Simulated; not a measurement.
The gradient vanishes at this geometry of [TiI3]+.

```xyz
4

Ti    -0.2309     0.2410     0.4686
I     -1.7871    -1.5378    -0.3251
I      0.0421     2.0220    -1.2547
I      1.9759    -0.7252     1.1111
```
Charge +1, spin multiplicity 1.

A frequency calculation with PBE/def2-TZVP with def2 ECPs, unrestricted follows. What does it show?

Minimum. Modes (cm⁻¹): 61, 61, 66, 230, 351, 351. No other multiplicity that converged ends lower. At this point <S²> = 0.00. Spin–orbit coupling is left out, which matters for heavy atoms.
